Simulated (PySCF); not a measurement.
BeF2, triplet, geometry from GFN2-xTB (the molecule is strongly bent here, whereas BeF2 in its singlet ground state is linear) (a higher spin typed on purpose: for a closed-shell molecule this is an excited state), with bond 2-1 at 1.5 times its length.

Here is a job for PySCF.
```python
from pyscf import gto, scf

mol = gto.M(
    atom='''
Be   -0.339317    0.411648   -0.785510
F     1.723408   -0.369076    0.018632
F    -0.885025   -0.074120    0.598531
''',
    basis='pcseg-1',
    charge=0,
    spin=2,
    verbose=5,
)

mf = scf.UHF(mol)
mf.kernel()
mo_i, mo_e, stable_i, stable_e = mf.stability(internal=True, external=True, return_status=True, nroots=6, tol=1e-6)
print('internally stable:', stable_i, ' externally stable:', stable_e)
if not stable_i:
    umf = mf.copy()
    umf.scf_summary = {}
    umf.kernel(umf.make_rdm1(mo_i, mf.mo_occ))
mf.analyze()
```

**Question.** Estimate the dipole moment that PySCF with HF/pcseg-1 returns for this input.

**Answer.** 2.51 D

**Question.** Predict the <S^2> from HF/pcseg-1.

**Answer.** 2.004

**Question.** What is the computed nuclear repulsion energy (HF/pcseg-1)?

**Answer.** 36.2316 Eh

**Question.** Estimate the total energy that HF/pcseg-1 returns for this input.

**Answer.** -213.3959 Eh

These values belong to the state on which the SCF converged, which isn't shown to be the lowest.
